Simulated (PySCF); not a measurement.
TDDFT excited states: C6H4ClF

1-chloro-2-fluorobenzene, C6H4ClF.
SMILES with atom numbers: `[F:1][c:2]1[cH:3][cH:4][cH:5][cH:6][c:7]1[Cl:8]` (hydrogens: H9 on C3; H10 on C4; H11 on C5; H12 on C6)

Structure used (GFN2-xTB), in Å, numbered top down from 1:
```xyz
12
C6H4ClF angstrom
F      1.1593   -2.3938    0.1980
C      0.5581   -1.1959    0.0970
C     -0.8225   -1.1413    0.0433
C     -1.4489    0.0881   -0.0610
C     -0.6944    1.2482   -0.1109
C      0.6874    1.1889   -0.0562
C      1.3258   -0.0377    0.0491
Cl     3.0483   -0.1294    0.1202
H     -1.3840   -2.0611    0.0842
H     -2.5256    0.1373   -0.1030
H     -1.1821    2.2069   -0.1928
H      1.2798    2.0891   -0.0941
```

Computed, not measured: PySCF 2.14.0, density-fitted response routines, TDDFT PBE0/def2-SVPD, vertical, gas phase, core orbitals frozen in the response.

```csv
state,E (eV),E (kJ/mol),λ (nm),f,symmetry,"main configurations (H = HOMO, L = LUMO)"
S1,5.31,512,233.5,0.019,A′,"H→L (55%), H-1→L+1 (21%), H→L+1 (14%)"
S2,5.98,577,207.2,0.068,A′,"H→L+1 (40%), H-1→L (34%), H→L (23%)"
S3,6.31,609,196.5,0.0002,–,H→L+2 (95%)
S4,6.78,654,182.8,0.342,A′,"H-1→L (46%), H→L+1 (43%)"
S5,6.85,661,180.9,0.0018,–,H-1→L+2 (97%)
S6,6.90,666,179.7,0.580,A′,"H-1→L+1 (68%), H→L (18%)"
```

Triplets, Tamm–Dancoff:

| state | E (eV) | λ (nm) | main configurations (H = HOMO, L = LUMO) |
| --- | --- | --- | --- |
| T1 | 4.04 | 307.2 | H→L+1 (32%), H-1→L (27%), H→L (27%) |
| T2 | 4.55 | 272.3 | H→L (67%), H-1→L+1 (14%), H-1→L (11%) |

The lowest singlet comes at 233 nm (512 kJ/mol) in the ultraviolet; it is weak; its leading configuration is HOMO→LUMO (55%). The most intense listed level is S6 at 6.90 eV (180 nm, f = 0.580), 1.59 eV above S1. It is the last of those listed, so stronger ones may follow. Löwdin shares by element: HOMO carbon 49% or more, chlorine 21% (atoms not listed hold the other 30%); LUMO carbon 73% or more (atoms not listed hold the other 27%). The listed states span 1.59 eV, and the widest gap between neighbours is 0.67 eV (S1 to S2). Weighted by f, the mean energy of these states is 6.77 eV. Of the 6 states listed, 4 reach f = 0.01 and 1 stays under 0.0005. Symmetry labels in Cs follow from the direction of the transition dipole and are given only for states with f of 0.002 or more. Only the lowest 6 singlets were computed, as vertical energies without vibronic structure.

Timing: the TDDFT PBE0/def2-SVPD run behind this (12 atoms in its input) needed 22 s of wall time on one thread of Arm Neoverse V2, with a peak memory of 0.85 GiB. The host was shared with other jobs.
